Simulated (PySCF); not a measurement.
**Ionisation energy of Lr⁷²⁺ by level of theory**

Lr⁷²⁺ [Ar] 3d10 4s2 4p1 (2P) → Lr⁷³⁺ [Ar] 3d10 4s2 (1S), as a difference of total energies. Calculation: PySCF 2.14, in an even-tempered Gaussian basis (17 s from 13 bohr⁻², ratio 2.5; 14 p from 17 bohr⁻², ratio 2.5; 7 d from 30 bohr⁻², ratio 2.5; 4 f from 77 bohr⁻², ratio 2.7; 4 g from 110 bohr⁻², ratio 2.7); the spin-free X2C one-electron Hamiltonian (Gaussian nucleus). Correlated levels: outer shells: [Ne] frozen; virtual orbitals above 40 to 60 times the deepest correlated orbital energy dropped. The calculations carry no spin-orbit coupling.

| method | ionisation energy (eV) |
| --- | --- |
| UHF | 5594.5 |
| LDA | 5598.1 |
| PBE | 5597.6 |
| PBE0 | 5597.1 |
| r2SCAN | 5596.8 |
| M06-L | 5595.3 |
| B3LYP | 5598.3 |
| MP2 (outer shells) | 5595.7 |
| SCS-MP2 (outer shells) | 5595.5 |

A first-order spin-orbit estimate (lowest level to lowest level, LS coupling) adds 332.1 eV.

Breit and QED terms and the two-electron picture change are absent.

First order in ζ underestimates the shift of j = l − 1/2 levels at high Z.

For comparison: 6030 ± 70 eV (theoretical estimate listed by NIST; NIST Atomic Spectra Database, ionization energies).
